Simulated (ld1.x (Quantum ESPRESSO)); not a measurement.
**titanium PAW: all-electron and pseudo phase curves**

* Element: Ti (Z = 22)
* Generator: ld1.x (Quantum ESPRESSO) 7.5
* Type: PAW
* Functional: LDA (PZ)
* Relativity: fully relativistic
* Frozen core: [Ne] 3s2
* Valence charge: 10
* Reference configuration: 3p6 3d2 4s1.5 4p0.5
* Partial waves: 4s (bound): rcut 2.55, rcutus 3.45 bohr; 4s channel at 1.6 Ry: rcut 2.55, rcutus 3.45 bohr; 3p (bound): rcut 1.50, rcutus 1.65 bohr; 4p (bound): rcut 1.50, rcutus 1.65 bohr; 3d (bound): rcut 1.75, rcutus 2.05 bohr; 3d channel at 1.9 Ry: rcut 1.75, rcutus 2.05 bohr
* Local potential: all-electron potential smoothed inside 1.40 bohr (lloc = -1)
* Core correction: Bessel-smoothed model core inside 1.40 bohr
* Augmentation charge: PSQ, inside the norm-conserving radii

Open shells are filled in proportion to 2j + 1 (rel_dist='average').

The phase is arctan(r·u′/u) with u = r·R(r), unwrapped; energies in Ry, scanned from -5 to 5 Ry. A pole is an energy at which the radial function vanishes at the test radius. The pseudo phase is shifted by a multiple of π to meet the all-electron one at the reference energy, and phase errors are pseudo minus all-electron; the curves can meet again beyond the range given. Levels narrower than the energy grid can be missing from the lists of poles.

```
channel  radius (bohr)  reference energy (Ry)  poles, all-electron      poles, pseudo  unbroken range about the reference energy with phases within 0.05 rad  phase error 1 Ry above the reference energy (rad)
      s           3.77                  -0.37           0.23, 3.91         0.23, 4.17                                                        the whole range                                             +0.002
   d3/2           3.77                  -0.38          -0.32, 1.83  -0.32, 1.83, 4.78                                                              below 3.0                                             -0.021
   d5/2           3.77                  -0.37          -0.32, 1.83  -0.32, 1.83, 4.78                                                              below 3.0                                             -0.021
```

The ghost test of this file was not conclusive.

Phases in the d5/2 channel:

```csv
E (Ry),all-electron,pseudo
-5.00,1.452,1.452
-4.74,1.449,1.449
-4.48,1.445,1.445
-4.22,1.442,1.442
-3.96,1.437,1.437
-3.70,1.433,1.433
-3.44,1.427,1.427
-3.18,1.422,1.422
-2.92,1.415,1.415
-2.66,1.408,1.407
-2.40,1.399,1.399
-2.14,1.389,1.388
-1.88,1.376,1.376
-1.62,1.360,1.360
-1.36,1.340,1.340
-1.10,1.311,1.311
-0.84,1.263,1.263
-0.58,1.133,1.133
-0.32,-1.561,-1.561
-0.06,-1.882,-1.884
0.20,-2.069,-2.073
0.46,-2.488,-2.500
0.72,-3.597,-3.616
0.98,-4.289,-4.294
1.24,-4.518,-4.519
1.50,-4.627,-4.628
1.76,-4.696,-4.696
2.02,-4.750,-4.750
2.28,-4.801,-4.801
2.54,-4.859,-4.862
2.80,-4.942,-4.954
3.06,-5.102,-5.155
3.32,-5.590,-5.987
3.58,-6.933,-7.305
3.84,-7.473,-7.612
4.10,-7.638,-7.724
4.36,-7.717,-7.786
4.62,-7.765,-7.830
4.88,-7.799,-7.867
```

Timing: the run behind this took 2.2 s (wall time) on one thread (processor not recorded).
